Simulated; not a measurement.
Reactions of ClHSSn, SMILES `[SH][Sn][Cl]`.

Isolated molecules relaxed with PBE0-D4/def2-TZVP; ΔE leaves out vibrations. CCSD(T)/CBS is the MP2 limit (def2-TZVPP, def2-QZVPP) plus CCSD(T) − MP2 in def2-TZVPP, frozen cores. This one scheme is used for every species, atoms too. DFT in def2-TZVPP. Open shells (•) are unrestricted, without spin–orbit coupling. Spin–orbit coupling would lower the free atoms: a little for Cl, S; strongly for Sn. Elements past krypton have def2 core potentials. Bonds to Br, Sn are less sure, by a few kJ/mol each and by 10 to 20 or more in all where they break to atoms, as the def2 sets lack core-valence functions. Scalar relativity is left out up to krypton. Each species was taken in one conformer, which may not be the lowest.

| reaction | r2SCAN-D4 (kcal/mol) | ωB97X-V (kcal/mol) | MP2/CBS(def2) (kcal/mol) |
| --- | --- | --- | --- |
| `[SH][Sn][Cl]` + H₂O → `[OH][Sn][SH]` + HCl | 17.5 | 16.6 | 18.3 |
| `[SH][Sn][Cl]` + NH₃ → `[NH2][Sn][SH]` + HCl | 23.1 | 22.3 | 22.6 |
| `[SH][Sn][Cl]` + `CNC` → `C[N](C)[Sn][Cl]` + H₂S | 11.4 | 11.3 | 9.0 |
| `[SH][Sn][Cl]` + `O[SiH3]` → `[SiH3][O][Sn][Cl]` + H₂S | 3.3 | 1.0 | 2.1 |
| `[SH][Sn][Cl]` + NH₃ → `[NH2][Sn][Cl]` + H₂S | 13.8 | 11.9 | 13.6 |
| `[SH][Sn][Cl]` + H–F → `[F][Sn][SH]` + HCl | 6.4 | 5.5 | 9.5 |
| `[SH][Sn][Cl]` → Cl• + H• + S• + Sn• | 259.1 | 258.6 | 264.8 |
| `[SH][Sn][Cl]` + `CCC` → `C[CH](C)[Sn][Cl]` + H₂S | 36.1 | 33.6 | 32.9 |
| `[SH][Sn][Cl]` + CH₃SH → `C[S][Sn][SH]` + HCl | 7.5 | 9.2 | 6.1 |
| `[SH][Sn][Cl]` + HBr → `[Cl][Sn][Br]` + H₂S | -10.5 | -11.3 | -11.1 |

Question: Give the CCSD(T)/CBS values in the same order. (An estimate is asked.)

Answer: Computed: 17.6, 22.1, 9.6, 1.6, 12.9, 8.0, 259.1, 32.7, 6.9, -11.0 kcal/mol.

Largest T1 diagnostic: 0.017, for `C[N](C)[Sn][Cl]`.

Wall times of runs on species here (2 to 12 atoms): PBE0-D4/def2-TZVPP single point (20 runs), 0.15 to 5 s each on 2 to 8 threads; wB97X-V/def2-TZVPP single point (20 runs), 0.4 to 14 s each on 2 to 8 threads; PBE0-D4/def2-TZVP relaxation (20 runs), 0.6 to 43 s each on 2 to 8 threads, plus one NVIDIA H100 GPU for one of the runs; PBE0-D4/def2-TZVP vibrational analysis (19 runs), 0.8 s to 2.9 min each on 2 to 8 threads. They ran on various AMD EPYC, Arm Neoverse and Intel Xeon processors (where recorded). Some hosts and some GPUs were shared with other jobs. The program was a development build.
